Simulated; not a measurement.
Ag(NCMe)Cl (C₂H₃AgClN). Total charge 0; singlet. Geometry r2SCAN-D4/def2-SVP, basis def2-TZVP.

| run | HOMO (eV) | LUMO (eV) |
| --- | --- | --- |
| A | -6.68 | -1.01 |
| B | -6.46 | -1.26 |
| C | -5.51 | -1.99 |
| D | -5.43 | -1.90 |
| E | -5.72 | -1.77 |
| F | -5.77 | -1.69 |

In the def2 sets Ag takes a core potential; there is no spin–orbit coupling. B3LYP takes the VWN-RPA correlation.

Problem. The runs used B3LYP, B97M-V, PBE, PBE0, r2SCAN, revPBE. Estimate which is which.

Solution. A PBE0 (25 % exact exchange); B B3LYP (20 % exact exchange); C PBE (0 % exact exchange); D revPBE (0 % exact exchange); E r2SCAN (0 % exact exchange); F B97M-V (0 % exact exchange). Exact exchange lowers occupied and raises empty levels; among semilocal functionals meta-GGAs tend to open the gap a little, and such runs are hard to tell apart. The gap grows from 3.52 eV (PBE) to 5.67 eV (PBE0).

Cost: 6 timed runs behind this (inputs of 8 atoms) needed 1.5 to 5.5 s of wall time each (median 2.1 s), on 2 threads of Intel Xeon 6975P-C. The hosts were shared with other jobs. The program was a development build.
